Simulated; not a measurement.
Several starts with the same atoms were relaxed. BHF. Multiplicity 2 throughout.

Level of theory: frozen-core CCSD(T)/def2-TZVP, unrestricted.

|  | start | first stationary point | final structure | point group | ΔE (kcal/mol) |
|---|---|---|---|---|---|
| A | linear | saddle of order 2 (C∞v; linear; against the end: sorted bond angles differing by up to 59°) | same bonds, bent, 121° | Cs | 0.0 |
| B | bent 150 | minimum | same bonds, bent, 121° | Cs | 0.0 |
| C | bent 90 | minimum | same bonds, bent, 121° | Cs | 0.0 |
| D | bent 120 | minimum | same bonds, bent, 121° | Cs | 0.0 |

A symmetric start tends to keep its symmetry and may stop on a saddle point; such points were followed down their imaginary modes. ΔE is the electronic energy of the final structure above the lowest one found. Bonds are judged by distance (1.2 times the sum of covalent radii, 1.32 for bridging hydrogen, 1.5 where pieces are held stiffly; atoms across a flat four-ring of two O, N, S or halogen bridges, and doubly bridged s-block atoms, are not joined). An optimiser finds the nearest stationary point, so a lower structure may exist.
